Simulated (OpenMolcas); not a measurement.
**Ag2+ in a ligand field**

Ag2+ with 6 ligands (cyanide (C-bound)) in octahedral coordination (Oh) at 2.42 Å. A charge of +0.667 e stands 2.8 Å behind each ligand. Ligand basis ANO-RCC-VDZP.
```
Ag    0.0000    0.0000    0.0000
C     2.4200    0.0000    0.0000
N     3.5800    0.0000    0.0000
C     0.0000    2.4200    0.0000
N     0.0000    3.5800    0.0000
C    -2.4200    0.0000    0.0000
N    -3.5800    0.0000    0.0000
C     0.0000   -2.4200    0.0000
N     0.0000   -3.5800    0.0000
C     0.0000    0.0000    2.4200
N     0.0000    0.0000    3.5800
C     0.0000    0.0000   -2.4200
N     0.0000    0.0000   -3.5800
```

```
Program             : OpenMolcas
Method              : SS-CASPT2, IPEA 0.25 Eh, imaginary shift 0.1 Eh (closed shells correlated: 4s 4p and the ligand valence shells)
Basis               : ANO-RCC-VTZP [7s6p4d2f1g]
Scalar Hamiltonian  : DKH2, point nucleus
Active space        : 9 electrons in 5 orbitals (4d)
State averaging     : 2S+1 = 2 even, 5 roots
Spin-orbit coupling : state interaction with AMFI integrals over the reference wave functions
```

The lowest spin-free states (labels of O, the rotations of Oh), above the lowest:

| State | Degeneracy | E (cm-1) |
| --- | --- | --- |
| 2E | 2 | 0 |
| 2T2 | 3 | 18430 |

The lowest levels with spin-orbit coupling:

```json
{"E (cm-1)": "0", "Degeneracy": "4", "Label": "Γ8", "2S+1": "2", "g": ""}
{"E (cm-1)": "16940", "Degeneracy": "2", "Label": "Γ7", "2S+1": "2", "g": "1.99 1.99 1.99"}
{"E (cm-1)": "19710", "Degeneracy": "4", "Label": "Γ8", "2S+1": "2", "g": ""}
```

Powder χT (cm3 K/mol): 0.489 at 2 K, 0.489 at 10 K, 0.491 at 50 K, 0.493 at 100 K, 0.497 at 200 K, 0.501 at 300 K. The effective moment at 300 K is 2.828 √(χT) = 2.00 μB.

The lowest level has 2S+1 = 2, for which the spin-only value is χT = S(S+1) / 2 = 0.375 cm3 K/mol (g = 2). The computed 0.501 at 300 K differs by +0.126, through orbital momentum, spin-orbit coupling and any other state in reach.

The gap between the two states is 10Dq = 18432 cm-1.

Over all roots computed the reference weight is 0.56; a low but even weight reflects the number of correlated electrons. An orbital doublet at a regular site is open to a Jahn-Teller distortion, which this geometry leaves out. The least metal-like active orbital is 85 % on the metal (Löwdin) and no ligand orbital is active, so the numbers are rough. Ligand-to-metal charge-transfer states are missing. With one d shell and no ligand orbital active, 10Dq can be off by a tenth or more. No π* orbital is active, which lowers the field, and the bond length is a model value, so 10Dq can be off either way by tens of per cent, and charge-transfer states below the high d-d states are missing. The distance lies 4 % over the 2.32 Å that this model takes as the normal distance (a Shannon-type radius plus a fixed donor radius); by an R⁻⁵ law this alone changes a d-shell field by about -19 %. No measured value stands beside these numbers; the geometry is a model, was not optimised and need not be the one that this ion takes.

The OpenMolcas run behind this (13 atoms in its input) took 85 s of wall time on one thread of Arm Neoverse V1. The command was `OMP_NUM_THREADS=1 MOLCAS_MEM=2457 MOLCAS_PROJECT=a pymolcas a.inp > a.log`. The host was shared with other jobs.
